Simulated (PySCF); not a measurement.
Estimate the missing entries of this data sheet.

Species: C₇H₈O₂.
SMILES: `C=C/C=C/C=C/OC=O`

Conformer (atom-mapped SMILES and torsion angles): `[CH2:1]=[CH:2]/[CH:3]=[CH:4]/[CH:5]=[CH:6]/[O:7][CH:8]=[O:9]`: C1–C2–C3–C4 180°, C3–C4–C5–C6 180°, C5–C6–O7–C8 180°, C6–O7–C8–O9 0°.

```tsv
property	level	value
point group	PBE0-D3(BJ)/def2-SVP	Cs
rotational constants A, B, C	PBE0-D3(BJ)/def2-SVP	?
dipole moment	CAM-B3LYP/def2-SVPD	1.68 D
HOMO energy	CAM-B3LYP/def2-SVPD	-7.35 eV
LUMO energy	CAM-B3LYP/def2-SVPD	-0.68 eV
lowest singlet excitation	TDDFT CAM-B3LYP/def2-SVPD	?
static isotropic polarisability	CAM-B3LYP/def2-SVPD	?
electronic spatial extent ⟨r²⟩ about the centre of nuclear charge	CAM-B3LYP/def2-SVPD	2406 bohr²
```

The electronic properties come from PySCF, for the isolated species, density fitting. Geometry: PBE0-D3(BJ)/def2-SVP, one conformer, isolated molecule.

Q: What is the lowest singlet excitation?

A: 4.60 eV (269 nm, f = 1.347).

Q: What is the static isotropic polarisability?

A: 120.7 au.

Q: What are the rotational constants A, B, C?

A: 10.914, 0.450, 0.432 GHz.

The rotational constants make it an asymmetric top with κ = (2B − A − C)/(A − C) = -1.00, nearer the prolate limit (−1). The dipole matches unit charges of opposite sign 0.35 Å apart (1 e·Å = 4.8032 D). The polarisability is 17.88 Å³ as a volume (1 au = 0.148185 Å³), or 1.83 au for each of the 66 electrons. In wavenumbers S1 is 37100 cm⁻¹ (1 eV = 8065.54 cm⁻¹).

Wall time of the runs with 17 atoms in the input: TDDFT CAM-B3LYP/def2-SVPD, 3.3 min; PBE0-D3(BJ)/def2-SVP geometry optimisation, 3.6 min. They ran on one thread (processor not recorded). Each time covers all that its run computed.
